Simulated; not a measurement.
B(OEt)3 (C₆H₁₅BO₃). Charge 0, multiplicity 1. Geometry PBE-D4/def2-SVP, basis def2-TZVP.

```json
{"run": "A", "HOMO (eV)": "-7.44", "LUMO (eV)": "0.58"}
{"run": "B", "HOMO (eV)": "-7.84", "LUMO (eV)": "0.95"}
{"run": "C", "HOMO (eV)": "-11.69", "LUMO (eV)": "3.52"}
{"run": "D", "HOMO (eV)": "-6.63", "LUMO (eV)": "0.78"}
{"run": "E", "HOMO (eV)": "-6.31", "LUMO (eV)": "0.15"}
```

HSE06 is defined as in plane-wave codes, on full-range PBE exchange.

Q: The runs used HF, HSE06, PBE, PBE0, r2SCAN. Estimate which is which.

A: A HSE06 (range-separated); B PBE0 (25 % exact exchange); C HF (100 % exact exchange); D r2SCAN (0 % exact exchange); E PBE (0 % exact exchange). Exact exchange lowers occupied and raises empty levels; among semilocal functionals meta-GGAs tend to open the gap a little, and such runs are hard to tell apart. The gap grows from 6.46 eV (PBE) to 15.21 eV (HF).

Timing: 5 timed runs behind this (inputs of 25 atoms) took 8.5 to 11 s of wall time each (median 9.5 s), on one NVIDIA H100 GPU, with 2 threads of AMD EPYC 7R13. Of these: PBE-D4/def2-TZVP single point, 8.5 s. The hosts and some GPUs were shared with other jobs. The program was a development build.
